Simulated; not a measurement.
Several starts with the same atoms were relaxed. ZrH4. Multiplicity 1 throughout.

Calculation: CCSD(T)/def2-TZVP with def2 ECPs, restricted, no frozen orbitals as run.

```tsv
	start	first stationary point	final structure	point group	ΔE (kcal/mol)
A	seesaw	minimum	same bonds, tetrahedral	Td	0.0
B	tetrahedral	minimum	same bonds, tetrahedral	Td	0.0
C	square planar	saddle of order 4 (D4h; square planar; against the end: H–Zr 1.92 against 1.85 Å; sorted bond angles differing by up to 71°)	same bonds, tetrahedral	Td	0.0
D	square pyramidal with the centre at the apex	minimum	same bonds, square pyramidal with the centre at the apex; against A: sorted bond angles differing by up to 32°	C4v	31.0
E	trigonal monopyramidal	minimum	same bonds, tetrahedral	Td	0.0
```

A symmetric start tends to keep its symmetry and may stop on a saddle point; such points were followed down their imaginary modes. ΔE is the electronic energy of the final structure above the lowest one found. Bonds are judged by distance (1.2 times the sum of covalent radii, 1.32 for bridging hydrogen, 1.5 where pieces are held stiffly; atoms across a flat four-ring of two O, N, S or halogen bridges, and doubly bridged s-block atoms, are not joined). A few starts can't show that the lowest structure is among them.
Frozen orbitals beyond the core potentials: 0.
